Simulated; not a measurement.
All-electron atom: Rn LXXXII in [He] 2s2 2p1. Calculated with a radial shooting solver on a logarithmic mesh with Libxc functionals: scalar-relativistic Kohn-Sham, SCAN, spin-polarised, spherical densities, finite nucleus; open shells are filled with parallel spins first (spin-orbit coupling, left out, can overturn this in heavy ions); meta-GGA in the generalised Kohn-Sham scheme; Fermi nuclear charge, rms radius 5.6915 fm.

Normalised radial functions P(r) = r R(r), r in bohr:

```
   r/bohr * 1s down (the largest magnitude, 7.15, reaches the edge; | marks zero)
 0.001487 |                         *
 0.001967 |                              *
 0.002603 |                                   *
 0.003444 |                                         *
 0.004557 |                                               *
 0.006029 |                                                   *
 0.007978 |                                                      *
  0.01056 |                                                      *
  0.01397 |                                                  *
  0.01848 |                                          *
  0.02445 |                               *
  0.03235 |                   *
   0.0428 |         *
  0.05664 |   *
  0.07494 |*
  0.09995 *
   0.1322 *
    0.175 *
```

1s down: eigenvalue -109037 eV, 0 radial nodes, <r> = 0.0150 bohr, 90 % of the charge inside 0.0276 bohr.

The calculation behind this took 0.09 s of wall time on one thread (processor not recorded).
